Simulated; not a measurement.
Co+, configuration [Ar] 3d8.

Calculated with a radial shooting solver on a logarithmic mesh with Libxc functionals: Dirac Kohn-Sham, PBE, spin-unpolarised, spherical densities, point nucleus; open shells are shared between the two j in proportion to 2j + 1; speed of light set to 116.481 atomic units (0.85 times the physical value, a model run).

Energy parts (eV):
| part | energy |
|---|---|
| total | -38019.421 |
| kinetic | 38829.982 |
| electron-nucleus | -91297.018 |
| Hartree | 16070.330 |
| exchange-correlation | -1622.716 |

Orbitals (lengths in bohr, moments of r in powers of bohr; r(max) is where P^2 peaks):
| orbital | occ. | eigenvalue (eV) | r(max) |
|---|---|---|---|
| 1s1/2 | 2 | -7624.549 | 0.03650 |
| 2s1/2 | 2 | -907.5516 | 0.2120 |
| 2p1/2 | 2 | -787.4308 | 0.1691 |
| 2p3/2 | 4 | -766.7277 | 0.1726 |
| 3s1/2 | 2 | -106.6595 | 0.6670 |
| 3p1/2 | 2 | -71.0033 | 0.6724 |
| 3p3/2 | 4 | -68.4559 | 0.6829 |
| 3d3/2 | 3.2 | -12.3603 | 0.6775 |
| 3d5/2 | 4.8 | -12.1170 | 0.6816 |
| 4s1/2 | 0 | -11.2528 | 2.273 |
| 4p1/2 | 0 | -6.4668 | 2.924 |
| 4p3/2 | 0 | -6.3634 | 2.970 |

The highest occupied level is 3d5/2 at -12.117 eV. The density falls to 0.001 e/bohr^3 at r = 3.45 bohr.

Cost: the calculation behind this took 0.12 s of wall time on one thread (processor not recorded).
